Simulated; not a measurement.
Starting geometry of a relaxation: WF6 (intended: bonds 6 F–W), every atom displaced at random, sigma 0.10 A.

```xyz
7

W      0.0915     0.1152    -0.0470
F      0.9980    -0.4188    -1.1928
F     -1.0996     0.5462     1.3693
F     -1.1435     0.6477    -1.0536
F     -0.9338    -1.4821    -0.1590
F      0.7602     1.4446     0.0177
F      1.3272    -0.8528     1.0653
```
Charge 0, spin multiplicity 3: an excited state, since ground-state WF6 (d⁰) is an octahedral closed-shell singlet.

Calculation: PBE/def2-TZVP with def2 ECPs, unrestricted as run.

After 15 energy evaluations the energy has fallen by 203.4 kcal/mol and the intended bonds are there. The end point (D2h): minimum.

Final geometry:
Bonds (Å): W1–F2 1.954, W1–F3 1.953, W1–F4 1.953, W1–F5 1.848, W1–F6 1.848, W1–F7 1.954; angles (°): F2–W1–F3 179.9, F2–W1–F4 98.4, F2–W1–F5 90.0, F2–W1–F6 90.0, F2–W1–F7 81.5, F3–W1–F4 81.7, F3–W1–F5 90.0, F3–W1–F6 90.0, F3–W1–F7 98.4, F4–W1–F5 90.0, F4–W1–F6 90.0, F4–W1–F7 180.0, F5–W1–F6 179.9, F5–W1–F7 90.0, F6–W1–F7 90.0.

Another start of this set ends 1.03 kcal/mol lower at this level (same bonds; that end against this one: F–W 1.85/1.87/2.07 against 1.85/1.95 Å; sorted bond angles differing by up to 22°, perhaps another electronic state; C2). At the end point <S²> = 2.00. Spin–orbit coupling is left out, which matters for heavy atoms. The multiplicity was held at 3; the singlet ground state was not computed, and both distorted end points belong to the triplet. Bonds are judged by distance (1.2 times the sum of covalent radii, 1.32 for bridging hydrogen, 1.5 where pieces are held stiffly; atoms across a flat four-ring of two O, N, S or halogen bridges, and doubly bridged s-block atoms, are not joined).

The first relaxation and Hessian took around 10 core-minutes (rough).
